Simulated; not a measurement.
Relaxation path of SiF3(CH3) (start shape: square pyramidal with the centre at the apex). Level of theory: PBE0/def2-TZVP, restricted.

```xyz
8

Si     0.0000     0.8105     0.7490
F      1.5916     0.8105     0.0069
F      0.0000     2.4022     0.0069
F     -1.5916     0.8105     0.0069
C      0.0000    -0.9611    -0.0771
H      0.0000    -1.7251     0.7004
H     -0.8898    -1.0738    -0.6965
H      0.8898    -1.0738    -0.6965
```
Charge 0, spin multiplicity 1.

Energy above the end point at the optimiser's evaluations (trial steps that it rejected included):

```
evaluation | kcal/mol
        1 | ############################## 146.93
        2 | ##################### 104.96
        3 | ############### 75.62
        4 | ############# 63.25
        5 | ############ 58.41
        6 | ########### 52.04
        7 | ######### 42.93
        8 | ###### 31.43
        9 | ### 16.80
       10 | # 5.99
       11 |  1.11
       12 |  0.01
       13 |  0.00
       14 |  0.00
       15 |  0.00
       16 |  0.00
```

Distances along the way (Å):

```tsv
evaluation	Si1–F3	Si1–F2	Si1–F4
1	1.76	1.76	1.76
4	1.64	1.63	1.63
7	1.63	1.62	1.62
10	1.60	1.59	1.59
13	1.58	1.58	1.58
16	1.58	1.58	1.58
```

Outcome: the intended bonds are there, in a shape that is tetrahedral; first-order saddle, 134i cm⁻¹ (C3v). The symmetry of the start probably held the run here. Following the imaginary mode down leads 1.06 kcal/mol lower, to a minimum (same bonds, tetrahedral; C3v).
